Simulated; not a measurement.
`N=CBN` + `NC=O` → `NBNC=O` + `C=N`  (ligand exchange at a B–C bond)

Isolated molecules relaxed with PBE0-D4/def2-TZVP; ΔE leaves out vibrations. CCSD(T)/CBS is the MP2 limit (def2-TZVPP, def2-QZVPP) plus CCSD(T) − MP2 in def2-TZVPP, frozen cores. This one scheme is used for every species. DFT in def2-TZVPP. HSE06 is defined as in plane-wave codes. Each species was taken in one conformer, which may not be the lowest.

Task: Is it downhill or uphill in electronic energy at CCSD(T)/CBS, and by how much? (An estimate is asked.)

Result: The calculation gave: Downhill: ΔE = -74.9 kJ/mol.

Task: What do these levels give: BLYP, HSE06, RPA@PBE/def2-TZVPP, HF/def2-SVP, MP2/def2-TZVPP, HF/def2-QZVPP? (An estimate is asked.)

Result: the program gave: BLYP -68.7, HSE06 -70.6, RPA@PBE/def2-TZVPP -75.2, HF/def2-SVP -87.3, MP2/def2-TZVPP -77.2, HF/def2-QZVPP -82.7 kJ/mol.

Largest T1 diagnostic among the species: 0.016.

Leaving LDA and LC-ωPBE aside and taking each functional with its dispersion term where it has one, the values, not all of them listed here, spread over 10.8 kJ/mol, from BHLYP-D4 to PBE-D4. From PBE to PBE0 (25 % exact exchange), in def2-TZVPP and without D4, ΔE moves by −4.2 kJ/mol. In def2-TZVPP, CCSD(T) changes the Hartree–Fock value by +6.1 kJ/mol (the triples alone add +1.3 kJ/mol) and MP2 changes it by +5.4 kJ/mol.

Wall times of runs on species here (5 to 10 atoms): PBE0-D4/def2-TZVPP single point (4 runs), 0.3 to 5.5 s each; PBE0-D4/def2-TZVP vibrational analysis (4 runs), 7 s to 4.6 min each. They ran on 2 to 4 threads of various AMD EPYC and Arm Neoverse processors (where recorded). Some hosts were shared, and the program was a development build.
